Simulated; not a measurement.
H8Ga2N2, singlet, geometry from GFN2-xTB (such geometries of metal compounds can be far from the true shape); HF/pcseg-1 run with an electronic-structure code.

The input:
Input:
```yaml
crystal:
  periodic: [false, false, false]
  atoms:
    - {symbol: Ga, position_ang: [1.43325674, -0.04914120, -0.01242721]}
    - {symbol: Ga, position_ang: [-1.43330578, 0.04905814, 0.00469389]}
    - {symbol: N, position_ang: [0.04892703, 1.42856293, -0.00184163]}
    - {symbol: H, position_ang: [0.06542587, 2.05140408, -0.81181597]}
    - {symbol: H, position_ang: [0.07482363, 2.04206859, 0.81518357]}
    - {symbol: H, position_ang: [2.19582426, -0.06052477, 1.32822993]}
    - {symbol: H, position_ang: [2.14622730, -0.08849423, -1.37917965]}
    - {symbol: N, position_ang: [-0.04875191, -1.42826630, 0.02946082]}
    - {symbol: H, position_ang: [-0.07543448, -2.06835750, -0.76667550]}
    - {symbol: H, position_ang: [-0.06420360, -2.02407951, 0.85973660]}
    - {symbol: H, position_ang: [-2.17881498, 0.08933648, 1.35435831]}
    - {symbol: H, position_ang: [-2.16355380, 0.05914519, -1.35343865]}
basis:
  gaussian:
    orbitals: pcseg-1.json
hamiltonian:
  xc: hf
scf: {lower_state_search: off}
```
The basis file holds pcseg-1 in the JSON format of the Basis Set Exchange.

It wrote (shortened):

```
Functional definition: HF
these checks for a lower state are left out or cut short: stability, starts, cluster_reference, orbital_swaps, neighbouring_geometries, increment
1190 factors; integrals over basis functions are off by at most 4.8e-4 eV
mean field evaluation 1: about -107742.0158 eV, gradient 4.0e1 eV
mean field evaluation 2: about -107742.0374 eV, gradient 4.0e1 eV
mean field evaluation 4: about -107745.7346 eV, gradient 3.2e0 eV
mean field evaluation 8: about -107745.7734 eV, gradient 2.8e-4 eV
mean field -107745.77342399 eV, -3959.5841406232 hartree, gradient 9.5e-7 eV, S^2 0.000000; 0 other end points of the search recorded, 0 dependent functions left out
reference -107745.77342399 eV, -3959.5841406232 hartree; 42, 42 occupied and 80, 80 virtual orbitals, 1190 factors
Total energy: -107745.77342399 eV, -3959.5841406232 hartree
Checks for a lower state left out: stability, starts, cluster_reference, orbital_swaps, neighbouring_geometries, increment
```
